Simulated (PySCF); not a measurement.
Someone meant to run HF/def2-SV(P) (PySCF) on F$_{3}$La (SMILES [F][La]([F])[F]), singlet, at a GFN2-xTB geometry (such geometries of metal compounds can be far from the true shape) (core potentials on La).

Input for PySCF:
```python
from pyscf import gto, scf

mol = gto.M(
    atom='''
La    0.03101627   -0.05651823   -0.13480663
F    -1.70864996   -0.89419144    0.33144867
F    -0.05107305    1.90142145   -0.45924858
F     1.56328666   -0.64928125    0.98157523
''',
    basis='def-sv(p)',
    verbose=4,
)

mf = scf.RHF(mol)
mf.kernel()
```

It wrote (shortened):

```
Traceback (most recent call last):
  File "site-packages/pyscf/gto/basis/__init__.py", line 695, in load
  File "site-packages/basis_set_exchange/api.py", line 213, in get_basis
  File "site-packages/basis_set_exchange/api.py", line 84, in _get_basis_metadata
KeyError: 'Basis set def-sv(p) does not exist'

During handling of the above exception, another exception occurred:

Traceback (most recent call last):
  File "input.py", line 3, in <module>
    mol = gto.M(
          ^^^^^^
  File "site-packages/pyscf/gto/mole.py", line 119, in M
  File "site-packages/pyscf/gto/mole.py", line 2563, in build
  File "site-packages/pyscf/gto/mole.py", line 458, in format_basis
  File "site-packages/pyscf/gto/mole.py", line 493, in converter
  File "site-packages/pyscf/gto/mole.py", line 486, in load
  File "site-packages/pyscf/gto/basis/__init__.py", line 698, in load
pyscf.lib.exceptions.BasisNotFoundError: def-sv(p)
```

Problem. Diagnose this run.

Solution. The basis name is misspelt as def-sv(p). The program stops before any SCF cycle: `pyscf.lib.exceptions.BasisNotFoundError: def-sv(p)`. Mend: type def2-SV(P), and add the matching core potential for La, which the input also lacks: on La this is a valence basis, and PySCF does not load the core potential from the basis name alone.
```diff
 ''',
-    basis='def-sv(p)',
+    basis='def2-sv(p)',
+    ecp={'La': 'def2-sv(p)'},
 )
```
The mended run converges to -329.39307 Eh.
